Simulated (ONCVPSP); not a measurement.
# Pseudopotential generation for dysprosium (Dy): ONCV, PBE, scalar-relativistic.

The input file (ONCVPSP 4.0.1):

```
# ATOM AND REFERENCE CONFIGURATION
# atsym  z   nc   nv     iexc    psfile
  Dy 66.00   10    3        4      upf
#
#   n    l    f
    1    0    2.00
    2    0    2.00
    2    1    6.00
    3    0    2.00
    3    1    6.00
    3    2   10.00
    4    0    2.00
    4    1    6.00
    4    2   10.00
    5    0    2.00
    4    3   10.00
    5    1    6.00
    6    0    1.75
#
# PSEUDOPOTENTIAL AND OPTIMIZATION
# lmax
    3
#
#   l,   rc,      ep,       ncon, nbas, qcut
    0    3.45    0.00    4    8    2.30
    1    2.15    0.00    4    9    7.60
    2    3.35    0.14    3    6    2.60
    3    1.00    0.00    3    8   16.40
#
# LOCAL POTENTIAL
# lloc, lpopt,  rc(5),   dvloc0
    4    5    0.95    0.00
#
# VANDERBILT-KLEINMAN-BYLANDER PROJECTORs
# l, nproj, debl
    0    2    0.50
    1    2    0.30
    2    2    0.50
    3    2    2.60
#
# MODEL CORE CHARGE
# icmod, fcfact, rcfact
    3    2.00    1.70
#
# LOG DERIVATIVE ANALYSIS
# epsh1, epsh2, depsh
   -2.00    5.00    0.02
#
# OUTPUT GRID
# rlmax, drl
    6.00    0.01
#
# TEST CONFIGURATIONS
# ncnf
    4
# nvcnf
#   n    l    f
    3
    4    3   10.00
    5    1    6.00
    6    0    2.00
#
    3
    4    3   10.00
    5    1    6.00
    6    0    1.00
#
    3
    4    3   10.00
    5    1    6.00
    6    0    0.00
#
    4
    4    3   10.00
    5    1    6.00
    6    0    1.00
    6    1    1.00
#
```

Command:

```bash
oncvpsp.x < Dy.dat > Dy.out
```

The program printed (shortened: citation, most of the input echo, consistency checks and plot data are left out):

```
ONCVPSP  (Optimized Norm-Conservinng Vanderbilt PSeudopotential)
scalar-relativistic version 4.0.1

sratom123: lschfb convergence ERROR n,l,iter=   4   3   7
```

The run stopped because the all-electron bound-state solver failed for one shell.

The run took about 0.07 s on one core of a shared server CPU.
